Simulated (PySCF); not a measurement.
HO2, charge -1, singlet, geometry from GFN2-xTB (a state made from the parent by changing its charge) (in this run its highest filled SCF level lies above zero, so its values depend strongly on the basis, on diffuse functions most of all); M06L/pcseg-1 in PySCF.

PySCF was given this input:
```python
from pyscf import gto, scf, dft

mol = gto.M(
    atom='''
O     0.699419   -0.352857    0.015692
O    -0.551087    0.393866   -0.018706
H    -1.186652   -0.328075    0.024114
''',
    basis='pcseg-1',
    charge=-1,
    spin=0,
    verbose=4,
)

mf = dft.RKS(mol)
mf.xc = 'm06l'
mf.grids.atom_grid = (75, 302)
mf.kernel()
mf.analyze()
```

Problem. Write the output that PySCF gives for this input, abridged.

Solution. 
```
PySCF version 2.14.0

[INPUT] verbose = 4
[INPUT] num. atoms = 3
[INPUT] num. electrons = 18
[INPUT] charge = -1
[INPUT] spin (= nelec alpha-beta = 2S) = 0
[INPUT] symmetry False subgroup None
[INPUT] Mole.unit = angstrom
[INPUT] Symbol           X                Y                Z      unit          X                Y                Z       unit  Magmom
[...]
nuclear repulsion = 29.8876031218618
number of shells = 8
number of NR pGTOs = 57
number of NR cGTOs = 33
basis = pcseg-1
ecp = {}

******** <class 'pyscf.dft.rks.RKS'> ********
method = RKS
initial guess = minao
damping factor = 0
level_shift factor = 0
DIIS = <class 'pyscf.scf.diis.CDIIS'>
diis_start_cycle = 1
diis_space = 8
diis_damp = 0
SCF conv_tol = 1e-09
SCF conv_tol_grad = None
SCF max_cycles = 50
direct_scf = True
direct_scf_tol = 1e-13
XC library pyscf.dft.libxc version 7.1.2
    S. Lehtola, C. Steigemann, M. J. T. Oliveira, and M. A. L. Marques,  SoftwareX 7, 1–5 (2018)
XC functionals = m06l
    Y. Zhao and D. G. Truhlar,  J. Chem. Phys. 125, 194101 (2006)
    Y. Zhao and D. G. Truhlar,  J. Chem. Phys. 125, 194101 (2006)
    Y. Zhao and D. G. Truhlar,  Theor. Chem. Acc. 120, 215 (2008)
radial grids:
    Treutler-Ahlrichs [JCP 102, 346 (1995); DOI:10.1063/1.469408] (M4) radial grids

becke partition: Becke, JCP 88, 2547 (1988); DOI:10.1063/1.454033
pruning grids: <function nwchem_prune>
grids dens level: 3
symmetrized grids: False
atomic radii adjust function: <function treutler_atomic_radii_adjust>
User specified grid scheme (75, 302)
small_rho_cutoff = 0
Set gradient conv threshold to 3.16228e-05
Initial guess from minao.
tot grids = 43008
init E= -150.842770890288
[...]
cycle= 1 E= -150.736965207367  delta_E= 0.106  |g|= 0.763  |ddm|= 1.76
[...]
cycle= 2 E= -149.326000738181  delta_E= 1.41  |g|= 1.98  |ddm|= 5.84
[...]
cycle= 3 E= -150.765682808418  delta_E= -1.44  |g|= 0.666  |ddm|= 5.83
[...]
cycle= 4 E= -150.845350659598  delta_E= -0.0797  |g|= 0.223  |ddm|= 0.372
[...]
cycle= 5 E= -150.8567754483  delta_E= -0.0114  |g|= 0.0653  |ddm|=  0.2
[...]
cycle= 6 E= -150.857590156028  delta_E= -0.000815  |g|= 0.00518  |ddm|= 0.0474
[...]
cycle= 7 E= -150.857594562128  delta_E= -4.41e-06  |g|= 0.00113  |ddm|= 0.00432
[...]
cycle= 8 E= -150.857594889711  delta_E= -3.28e-07  |g|= 0.000166  |ddm|= 0.00127
[...]
cycle= 9 E= -150.857594894919  delta_E= -5.21e-09  |g|= 2.15e-05  |ddm|= 0.000128
[...]
cycle= 10 E= -150.857594895032  delta_E= -1.13e-10  |g|= 4.6e-06  |ddm|= 2.71e-05
[...]
Extra cycle  E= -150.857594895032  delta_E=    0  |g|= 4.85e-06  |ddm|= 7.27e-06
converged SCF energy = -150.857594895032
**** SCF Summaries ****
Total Energy =                        -150.857594895032264
Nuclear Repulsion Energy =              29.887603121861815
One-electron Energy =                 -273.373216356671378
Two-electron Energy =                   92.628018339777299
Two-electron Coulomb Energy =          110.381653428019391
DFT Exchange-Correlation Energy =      -17.753635088242092
HOMO-LUMO gap [eV] =                     3.168844216542361
**** MO energy ****
[...]
 ** Mulliken pop on meta-lowdin orthogonal AOs  **
 ** Mulliken pop  **
[...]
 ** Mulliken atomic charges  **
charge of    0O =     -0.77629
charge of    1O =     -0.48223
charge of    2H =      0.25852

WARN: System has nonzero charge -1; the dipole moment is origin-dependent.
Location of origin: [0. 0. 0.]

Dipole moment(X, Y, Z, Debye): -2.62593, -0.32587,  0.03148
```
